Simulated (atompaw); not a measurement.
# Cutoff test, californium, PAW (atompaw)

Cf (Z = 98), PAW, made with atompaw 4.2.0.5 (PBEsol, scalar-relativistic). Core [Xe] 4f14 5d10, reference 5f9.5 6s2 6p6 6d0.5 7s2 7p0. Waves: 6s (bound): rc 1.95 bohr; 7s (bound): rc 3.00 bohr; 6p (bound): rc 2.35 bohr; 7p (bound, empty): rc 3.00 bohr; 6d (bound): rc 3.00 bohr; 6d channel at 0.5 Ry: rc 3.00 bohr; 5f (bound): rc 1.60 bohr; 5f channel at 0.7 Ry: rc 1.60 bohr. Local part: ultrasoft scheme with l = 4 at 0 Ry, radius 2.70 bohr. Core correction: smooth core density matched at 2.60 bohr. Augmentation charge: sinc compensation charge, radius 2.95 bohr; PAW radius 3.00 bohr; waves and projectors: custom polynom vanderbiltortho.

The pseudo-atom Hamiltonian at the reference potential is diagonalised in spherical Bessel functions j_l(qr) that vanish at 20 bohr, with q² up to the cutoff. All-electron valence levels (Ry): 6s -4.2885, 7s -0.3245, 6p -1.8919, 7p -0.0728, 6d -0.0985, 5f -0.4585.

**Question.** How do the lowest levels (Ry) of each channel move with the cutoff, and are there ghosts?

**Answer.**

```
cutoff (Ry)     s #1     s #2     p #1     p #2     d #1    d #2     f #1  Σ f·Δε (mRy)
          8  -4.2438  -0.3243  -1.8248  -0.0726  -0.0967  0.0546   0.0958        5759.6
         12  -4.2870  -0.3245  -1.8895  -0.0727  -0.0982  0.0545   0.0958        5283.5
         18  -4.2879  -0.3245  -1.8911  -0.0727  -0.0984  0.0545   0.0958        5271.7
         25  -4.2884  -0.3245  -1.8918  -0.0727  -0.0984  0.0545   0.0956        5265.0
         35  -4.2885  -0.3245  -1.8919  -0.0727  -0.0984  0.0545  -0.3978         576.5
         50  -4.2885  -0.3245  -1.8919  -0.0727  -0.0984  0.0545  -0.4527          55.1
         60  -4.2885  -0.3245  -1.8919  -0.0727  -0.0984  0.0545  -0.4536          46.4
         80  -4.2885  -0.3245  -1.8919  -0.0727  -0.0984  0.0545  -0.4580           5.4
        100  -4.2885  -0.3245  -1.8919  -0.0727  -0.0984  0.0545  -0.4582           3.4
        120  -4.2885  -0.3245  -1.8919  -0.0727  -0.0984  0.0545  -0.4584           0.9
        160  -4.2885  -0.3245  -1.8919  -0.0727  -0.0984  0.0545  -0.4585           0.3
        400  -4.2885  -0.3245  -1.8919  -0.0727  -0.0984  0.0545  -0.4585           0.0
```

Result: no extra level below or beside the all-electron valence levels (s, p, d, f tested); 10 mRy is reached at 80 Ry and 1 mRy at 120 Ry.

The atompaw run behind this needed 14 s on one thread (processor not recorded).
